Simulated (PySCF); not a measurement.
## A series of derivatives of O=C[SiH2]N([SiH3])[SiH3]

Parent skeleton `[O:1]=[CH:2][SiH2:3][N:4]([SiH3:5])[SiH3:6]`; one hydrogen on atom 2 is replaced by X. Hydrogens on one atom are averaged.

Computed data (PySCF 2.14.0 with density-fitted response routines): shieldings: GIAO PBE0/pcSseg-1, GFN2-xTB geometry. A single conformation, no relativistic terms, isolated molecule, one averaged value for each set of equivalent atoms.

References, each an isolated molecule treated in the same way: 17O (σ = 336.08 ppm) against H2O; TMS for 13C (σ = 186.93 ppm), 29Si (σ = 349.16 ppm), 1H (σ = 31.72 ppm); 15N (σ = 267.73 ppm) vs NH3.

Parent (X = H): O1 894.0, C2 251.5, Si3 -51.5, N4 -29.3, Si5/Si6 -49.6, H(Si3) 5.04, H(Si5)/H(Si6) 4.82 ppm. Effects are Δδ = δ(X) − δ(H), positive for deshielding.

Known members:
| X | O1 | C2 | Si3 | N4 | Si5/Si6 | H(Si3) | H(Si5)/H(Si6) |
| --- | --- | --- | --- | --- | --- | --- | --- |
| cPr | -140.2 | -4.2 | -10.5 | +1.3 | -5.4 | -0.07 | +0.00 |
| OCOCH3 | -328.3 | -64.1 | -6.4 | +4.4 | +1.1 | -0.14 | +0.04 |
| CH2OCH3 | -73.4 | +10.9 | -2.0 | +4.3 | -1.2 | +0.16 | -0.01 |
| OC2H5 | -385.7 | -59.3 | -4.2 | +4.9 | -1.4 | -0.11 | +0.02 |
| vinyl | -104.5 | -12.5 | -4.8 | +2.1 | -4.1 | +0.30 | +0.06 |

Four more derivatives gave (Δδ, ppm):
```
compound      O1     C2    Si3     N4  Si5/Si6  H(Si3)  H(Si5)/H(Si6)
       1  -127.7   +3.8   -4.3   +4.0     -4.0   +0.13          +0.05
       2   -21.8   -7.9  +13.9  +27.0     +5.6   +0.29          +0.00
       3  -399.8  -52.9   -5.1   +6.7     -7.4   +0.00          +0.10
       4  -132.9   -1.2   -7.0   +4.7     -5.5   +0.02          +0.01
```

Problem. Their substituents are CH2SiH3, COCH3, NHSiH3, iPr. Which is which?

Solution. 1: X = iPr (CC(C)C(=O)[SiH2]N([SiH3])[SiH3]); 2: X = COCH3 (CC(=O)C(=O)[SiH2]N([SiH3])[SiH3]); 3: X = NHSiH3 (O=C(N[SiH3])[SiH2]N([SiH3])[SiH3]); 4: X = CH2SiH3 (O=C(C[SiH3])[SiH2]N([SiH3])[SiH3]).

Unscaled 17O shifts of doubly bonded oxygen tend to come out too high, by tens of ppm or more. Experimental scales use liquid or dissolved standards, which lie at an offset from isolated H2O (liquid H2O: subtract about 36 ppm) and NH3 (liquid NH3: subtract about 20 ppm).

Time and hardware: 10 timed runs behind this (PBE0/pcSseg-1 NMR shielding; inputs of 15 to 24 atoms) took 36 s to 3.1 min of wall time each (median 68 s), on one thread of various Arm Neoverse and Intel Xeon processors. The hosts were shared, so the times are rough.
